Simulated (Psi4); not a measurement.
Psi4 was given this input:
```
memory 2 GB

molecule mol {
0 1
Ge   -0.114487    0.039271    0.764914
F    -1.489842    0.826372   -0.193506
O     0.902608   -0.480465   -0.532350
C     1.076908   -0.532926   -1.932638
H     2.004018   -0.018867   -2.193576
H     1.145702   -1.577642   -2.242015
H     0.240144   -0.056238   -2.445477
}

set {
  basis pcseg-1
  reference rks
}

energy('pbe')
print_variables()
```

Predict the total energy from PBE/pcseg-1 in Psi4.

-4582.444114 Ry

What is the computed number of basis functions (PBE/pcseg-1)?

84

What nuclear repulsion energy does PBE/pcseg-1 give?

269.0583 Eh

Predict the dipole moment from PBE/pcseg-1.

1.85 D
